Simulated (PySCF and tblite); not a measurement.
Computed ¹H and ¹³C shifts (ppm) of 5 molecules with 7 carbons each, averaged over conformers at 298.15 K: GIAO PBE0/pcSseg-1 on GFN2-xTB geometries, unscaled, against TMS (¹H), TMS (¹³C) at the same level; H on other atoms than carbon is left out (PySCF, tblite).

P. ¹H: 7.40 (1H), 7.29 (1H), 7.13 (1H), 6.89 (1H), 3.98 (3H) ¹³C: 162.4 (1C), 155.2 (1C), 128.9 (1C), 125.3 (1C), 122.8 (1C), 115.7 (1C), 55.9 (1C)
Q. ¹H: 8.60 (2H), 7.44 (2H) ¹³C: 176.8 (1C), 169.8 (1C), 140.2 (2C), 128.9 (1C), 121.2 (2C)
R. ¹H: 6.91 (1H), 3.96 (3H), 3.05 (1H) ¹³C: 160.3 (1C), 145.3 (1C), 125.3 (1C), 114.1 (1C), 91.3 (1C), 81.9 (1C), 58.5 (1C)
S. ¹H: 7.84 (1H), 7.64 (1H), 6.48 (1H), 6.45 (1H), 5.81 (1H), 5.54 (1H) ¹³C: 163.4 (1C), 160.9 (1C), 144.8 (1C), 136.4 (1C), 123.1 (1C), 121.7 (1C), 117.3 (1C)
T. ¹H: 7.53 (1H), 6.90 (1H), 6.80 (1H), 6.70 (1H), 3.92 (3H) ¹³C: 173.9 (1C), 168.2 (1C), 135.7 (1C), 114.3 (1C), 112.5 (1C), 105.2 (1C), 56.0 (1C)

The molecules:
1. C7H5FO2, SMILES O=C(O)c1ccc(F)cc1
2. C7H5FOS, SMILES C#Cc1cc(OC)c(F)s1
3. C7H6O2, SMILES C=Cc1ccc(=O)oc1
4. C₇H₇FO, SMILES COc1cccc(F)c1
5. C₇H₇FO, SMILES COc1ccccc1F

(1) Which spectrum belongs to which molecule?

Unscaled shifts at such levels can be off by 15 ppm or more for ¹³C and 0.8 ppm for ¹H.

For scale, the study of O=C(O)c1ccc(F)cc1 took 54 s on 1 thread of Arm Neoverse V2 (shared host) (rough), launched as `OMP_NUM_THREADS=1 python ens_run.py task.json out`.

## Answers

(1) P is 5; Q is 1; R is 2; S is 3; T is 4.

Assigned:
1. [O:1]=[C:2]([OH:3])[c:4]1[cH:5][cH:6][c:7]([F:8])[cH:9][cH:10]1: ¹³C: 176.8 (C7), 169.8 (C2), 140.2 (C5/C10), 128.9 (C4), 121.2 (C6/C9) ppm.
2. [CH:1]#[C:2][c:3]1[cH:4][c:5]([O:6][CH3:7])[c:8]([F:9])[s:10]1: ¹³C: 160.3 (C8), 145.3 (C5), 125.3 (C4), 114.1 (C3), 91.3 (C1), 81.9 (C2), 58.5 (C7) ppm.
3. [CH2:1]=[CH:2][c:3]1[cH:4][cH:5][c:6](=[O:7])[o:8][cH:9]1: ¹³C: 163.4 (C6), 160.9 (C9), 144.8 (C4), 136.4 (C2), 123.1 (C5), 121.7 (C3), 117.3 (C1) ppm.
4. [CH3:1][O:2][c:3]1[cH:4][cH:5][cH:6][c:7]([F:8])[cH:9]1: ¹³C: 173.9 (C7), 168.2 (C3), 135.7 (C5), 114.3 (C4), 112.5 (C6), 105.2 (C9), 56.0 (C1) ppm.
5. [CH3:1][O:2][c:3]1[cH:4][cH:5][cH:6][cH:7][c:8]1[F:9]: ¹³C: 162.4 (C8), 155.2 (C3), 128.9 (C5), 125.3 (C6), 122.8 (C7), 115.7 (C4), 55.9 (C1) ppm.
